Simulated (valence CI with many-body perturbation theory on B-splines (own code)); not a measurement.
Values are calculated unless marked as measured or tabulated.
## Cn L: input, log and results

The program does CI of the valence electrons with many-body perturbation theory for a frozen closed Dirac-Fock core.

Command, and the settings that its task file holds:

```sh
python run_cv.py task.json out
```

```
atom Cn  Z=112  mass_number=285  rms_radius_fm=6.0716
core [Kr] 4d10 4f14
valence 5s2 6p1
avg = 1
basis = S
breit = 1
cap = 10000
capref = 1200
cscale = 1
de = 0.0
dress = 0
eps = 2e-08
extrap = 1
h = 0.27
hh = 1
l2 = 3
lcore = 6
maxit = 60
n2 = 5
natural = 1
nlev = 20
nno = [3, 3, 3, 2, 1]
nroot = 26
nsp = [3, 3, 2, 1, 0]
pt2 = 1
qed = 1
rpa = 1
s1 = 1
s2 = 1
s3 = 1
screen = 1
tol = 2e-05
whole = 1
```

**Question.** What became of the run, and why?

**Answer.** It gave no result: the start configuration must fill the lowest shells above the core. The program said: "6p is not the lowest shell of its kind above the core".

Cost: the calculation behind this lasted 0.7 s of wall time on one thread of Arm Neoverse N1. The host was shared with other jobs.
